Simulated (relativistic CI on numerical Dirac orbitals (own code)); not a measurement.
## Slater and spin-orbit integrals, Fm86+

Calculated at this level of theory: Dirac-Coulomb-Breit CI, orbitals from a KLI potential per configuration, model QED (radiative potential, 1s self-energy scaled to tabulated hydrogen-like ionisation energies), unscaled Slater integrals (own radial code, finite nucleus).

Slater integrals F^k, G^k are unscaled and averaged over j, outside the closed core [Ne]; ζ comes from projecting the Hamiltonian with its Breit term on Σ l·s of the shell.

- 3s²3p²: F^2(3p,3p) = 769580, ζ(3p) = 8.6835e+06 cm⁻¹; <r>(3p) = 0.1235, <r^2>(3p) = 0.01784 (bohr units).
- 3s²3p3d: ζ(3p) = 8.6824e+06, F^2(3p,3d) = 786010, G^1(3p,3d) = 818490, G^3(3p,3d) = 549850, ζ(3d) = 1.0476e+06 cm⁻¹; <r>(3p) = 0.1235, <r^2>(3p) = 0.01785, <r>(3d) = 0.1121, <r^2>(3d) = 0.01449 (bohr units).
- 3s3p³: F^2(3p,3p) = 769470, G^1(3s,3p) = 1.0006e+06, ζ(3p) = 8.6849e+06 cm⁻¹; <r>(3s) = 0.1214, <r^2>(3s) = 0.01699, <r>(3p) = 0.1235, <r^2>(3p) = 0.01785 (bohr units).

Averages of the first 10 configurations, taken without configuration mixing, which lowers the lowest level and can move excited configurations by several eV; other configurations of the list can lie among them:

| Configuration | Parity | States | Average energy above the lowest level (eV) |
| --- | --- | --- | --- |
| 3s²3p² | even | 15 | 2146.3 |
| 3s²3p3d | odd | 60 | 3216.2 |
| 3s3p³ | odd | 40 | 3514.9 |
| 3s²3d² | even | 45 | 4299.1 |
| 3p⁴ | even | 15 | 4918.6 |
| 3s3p²3d | even | 300 | 4569.4 |
| 3p²3d² | even | 675 | 7010.3 |
| 3s3p3d² | odd | 540 | 5637.1 |
| 3p³3d | odd | 200 | 5957.9 |
| 3s²3d4s | even | 20 | 8635.1 |

The calculation behind this took 1.2 s on one thread (processor not recorded).
